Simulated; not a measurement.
Harmonic frequencies (cm⁻¹) at PBE0-D4/def2-TZVP from the program: 64, 75, 94, 114, 152, 306, 440, 471, 537, 558, 578, 600, 756, 784, 855, 935, 936, 1224, 1448, 1451, 1920, 2217, 2234, 2243, 3067, 3163, 3172.

Problem. Which molecule is it?
A. `[CH3][Sn]([CH3])([Cl])[C]#N`
B. `F[CH]([SiH3])[SnH3]`
C. `[CH3][SnH]([F])[SiH3]`
D. `C#[C][SnH2][CH3]`

Solution. C.

Wall-clock times of runs on species here: PBE0-D4/def2-TZVP vibrational analysis (4 runs), 43 s to 6.5 min each. They ran on 2 to 4 threads of various AMD EPYC processors (where recorded), plus one NVIDIA H100 GPU for one of the runs. Some shared hosts and GPUs; development build.
